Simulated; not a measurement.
Results of a calculation; reference values are marked as such.
Task: Spin polarisation of the 5d5 shell in Re2+. Start: [Xe] 4f14 5d(up 2.5, down 2.5); electrons of 5d are moved from spin down to spin up, other shells keep equal spins. Code: a radial shooting solver on a logarithmic mesh with Libxc functionals. Model: non-relativistic Kohn-Sham, SCAN, spin-polarised, spherical densities, point nucleus; meta-GGA in the generalised Kohn-Sham scheme. Estimate the energy gained and the exchange splitting at a moment of 4 Bohr magnetons.

Result: At moment 4 the spin-polarisation energy is -3.462 eV and the 5d exchange splitting 3.580 eV, that is 0.895 eV per Bohr magneton; E = -I m^2/4 would give I = 0.865 eV.

Time and hardware: of two timed runs behind this, the shorter took 0.23 s of wall time and the longer 0.25 s, on one thread (processor not recorded).
